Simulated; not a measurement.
Input (CCSD(T)/def2-SVPD):

Input:
```yaml
crystal:
  periodic: [false, false, false]
  atoms:
    - {symbol: V, position_ang: [0.04273859, -0.00790214, -0.00722984]}
    - {symbol: F, position_ang: [1.73391132, -0.32059119, -0.29331565]}
    - {symbol: F, position_ang: [-0.80470041, -0.40849445, 1.47945591]}
    - {symbol: F, position_ang: [-1.03843175, 0.74927999, -1.16766401]}
basis:
  gaussian:
    orbitals: def2-SVPD
total_charge: 1
magnetization: {spin_polarized: true, initial_magnetization: 1}
correlation: {method: ccsd_t, electrons: outside_noble_gas}
```

End of the output:

```
determinant -33757.18030200 eV, -1240.5534946599 hartree, with singles and doubles -33777.24046364 eV, -1241.2906920029 hartree
determinant -33757.56402731 eV, -1240.5675963048 hartree, with singles and doubles -33777.55564127 eV, -1241.3022745672 hartree
determinant -33757.51536082 eV, -1240.5658078445 hartree, with singles and doubles -33777.71050094 eV, -1241.3079655549 hartree
determinant -33757.43990922 eV, -1240.5630350491 hartree, with singles and doubles -33777.78189579 eV, -1241.3105892676 hartree
determinant -33757.31483605 eV, -1240.5584386950 hartree, with singles and doubles -33777.50704397 eV, -1241.3004886494 hartree
determinant -33757.18030200 eV, -1240.5534946599 hartree, with singles and doubles -33777.69473973 eV, -1241.3073863413 hartree
determinant -33757.13191813 eV, -1240.5517165853 hartree, with singles and doubles -33777.61066647 eV, -1241.3042967059 hartree
determinant -33756.98432800 eV, -1240.5462927482 hartree, with singles and doubles -33777.76832143 eV, -1241.3100904189 hartree
12 core orbitals not correlated
reference -33757.43990922 eV, -1240.5630350491 hartree; 13, 12 occupied and 78, 79 virtual orbitals, 1030 factors
second order -21.23831891 eV of doubles, -0.00000000 eV of singles
coupled cluster: 0.64 GiB planned
cycle   1  -20.34197917 eV  change    7.4e-6 eV  update   4.7e-6
perturbative correction -1.39740276 eV, -0.0513536042 hartree
Total energy: -33779.17929114 eV, -1241.3619425995 hartree
```

This state (charge 1, doublet) is run at the relaxed geometry of the species with charge 0 and multiplicity 3. The unrestricted Hartree–Fock reference is a saddle point with respect to orbital rotations: it is not the lowest determinant found, but the one with the lowest CCSD energy among those tried. Its T1 diagnostic is 0.043.
